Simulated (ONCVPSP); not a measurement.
**thallium: ONCV pseudisation with BLYP, scalar-relativistic reference atom.**

ONCVPSP 4.0.1 input, shortened (lines: element, Z, core and valence counts, functional; n l f; lmax; l rc ep ncon nbas qcut; lloc lpopt rc5 dvloc0; l nproj debl; icmod fcfact rcfact), BLYP, scalar-relativistic:

```
  Tl 81.00   12    2  -106131      upf
    1    0    2.00
    2    0    2.00
    2    1    6.00
    3    0    2.00
    3    1    6.00
    3    2   10.00
    4    0    2.00
    4    1    6.00
    4    2   10.00
    4    3   14.00
    5    0    2.00
    5    1    6.00
    5    2   10.00
    6    0    2.00
    2
    0    2.10    0.00    4    8    2.70
    1    2.05    0.40    3    7    4.40
    2    2.00    0.00    4    8    8.50
    4    5    1.45    6.00
    0    3    1.40
    1    1    3.10
    2    2    1.50
    0    0.00    0.00
```

In the p channel the program set the typed energies aside and used 0.050 Ha.

All-electron outer shells of the reference configuration (BLYP, scalar-relativistic, ld1.x):

```json
{"shell": "5p", "level (eV)": "-83.22", "outermost node (bohr)": "0.50", "outermost maximum (bohr)": "0.90"}
{"shell": "5d", "level (eV)": "-22.57", "outermost node (bohr)": "0.53", "outermost maximum (bohr)": "1.11"}
{"shell": "6s", "level (eV)": "-16.30", "outermost node (bohr)": "1.04", "outermost maximum (bohr)": "2.05"}
```

What the tests gave:

| Quantity | Value |
| --- | --- |
| Cutoffs needed | 23 Ha and 37 Ha (the cutoffs (Ha) at which the residual kinetic energy of the hardest occupied pseudo-wave falls to 1 and 0.1 mHa per electron) |
| Ghost test | no bound ghost flagged but for a GHOST(-) flag that falls on a real empty level of the atom; GHOST(+) flagged for s at 85.7 eV |
| Configuration tests | 2 of 4 tests not solved or not reliable |

Generation and tests took about 3.6 s on one core of a shared server CPU.
